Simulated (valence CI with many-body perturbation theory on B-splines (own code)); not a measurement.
Bh LXVIII: E2, M1 decay

Calculated by relativistic CI+MBPT: four valence electrons over a frozen Dirac-Fock core [Kr], a basis of 9 s, 9 p, 10 d, 8 f, 5 g, 3 h, 1 i functions for each j, with the one-electron correlation potential Σ1 (screened to all orders), the two-electron term Σ2, the three-electron term Σ3, Breit, model QED; selected single and double excitations, second order for the rest (own B-spline code, finite nucleus).

No measured spectrum was set against this ion. As an estimate, large intervals hold to a few tenths of a per cent, small ones and those within an open d or f shell to about a per cent. The list stops below the first excitations out of the core. Only levels of the ground parity were solved; by the run's estimate the other parity begins above the list, which can be wrong where configurations are misplaced.

Lines 1 to 5 of 5 in falling wavelength, among levels below 234.89 eV, chosen from the decays that carry over 1 % of a level's rate. Wavelengths and rates use the calculated energies. Electric multipoles are in the length gauge, E1 and E2 with the static RPA response of the core. Weak lines are less certain than strong ones. Lines between different terms over intervals too small for the method are left out, as are lines whose strength nearly cancels. Branching is blank where the lifetime is uncertain.

Levels are named by their leading jj configuration (3d3/2^4 stands for four electrons in 3d with j = 3/2), which in mixed levels can hold well under half, so a name can repeat and another be missing.

```csv
λ vac (nm),Upper,Lower,Type,A (s⁻¹),Branch %
686.5,(4d3/2^3 4d5/2) J=3,(4d3/2^3 4d5/2) J=2,M1,2.52e+01,
277.8,(4d3/2^3 4d5/2) J=3,(4d3/2^3 4d5/2) J=4,M1,2.91e+02,
114.1,(4d3/2^3 4d5/2) J=2,(4d3/2^3 4d5/2) J=1,M1,6.12e+03,12.2
10.34,(4d3/2^3 4d5/2) J=1,(4d3/2^4) J=0,M1,2.03e+07,100.0
9.479,(4d3/2^3 4d5/2) J=2,(4d3/2^4) J=0,E2,4.39e+04,87.8
```

Timing: the run behind this took 94 s of wall time on one thread of AMD EPYC 7B13 (Zen 3). The host was shared, so the time is rough.
